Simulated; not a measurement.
Spin polarisation of the 5f13 shell in the mendelevium ion Md+. Start: [Rn] 5f(up 6.5, down 6.5) 7s(up 0.5, down 0.5); electrons of 5f are moved from spin down to spin up, other shells keep equal spins. Calculated with a radial shooting solver on a logarithmic mesh with Libxc functionals: scalar-relativistic Kohn-Sham, r2SCAN, spin-polarised, spherical densities, finite nucleus; meta-GGA in the generalised Kohn-Sham scheme; Fermi nuclear charge, rms radius of each element as measured or else 0.836 A^(1/3) + 0.57 fm.

| moment (Bohr magnetons) | E - E(0) (eV) | e(5f up) (eV) | e(5f down) (eV) | 7s down minus up (eV) | 6p down minus up (eV) | 6s down minus up (eV) |
|---|---|---|---|---|---|---|
| 0 | 0.000 | -12.467 | -12.467 | 0.000 | 0.000 | 0.000 |
| 0.25 | -0.012 | -12.565 | -12.367 | 0.013 | 0.097 | 0.162 |
| 0.5 | -0.049 | -12.662 | -12.267 | 0.027 | 0.194 | 0.323 |
| 0.75 | -0.111 | -12.757 | -12.165 | 0.040 | 0.292 | 0.485 |
| 1 | -0.197 | -12.851 | -12.062 | 0.054 | 0.389 | 0.646 |

At moment 1 the spin-polarisation energy is -0.197 eV and the 5f exchange splitting 0.789 eV, that is 0.789 eV per Bohr magneton; E = -I m^2/4 would give I = 0.789 eV.

Timing: 5 timed runs behind this took 0.44 to 0.45 s of wall time each (median 0.44 s), on one thread (processor not recorded).
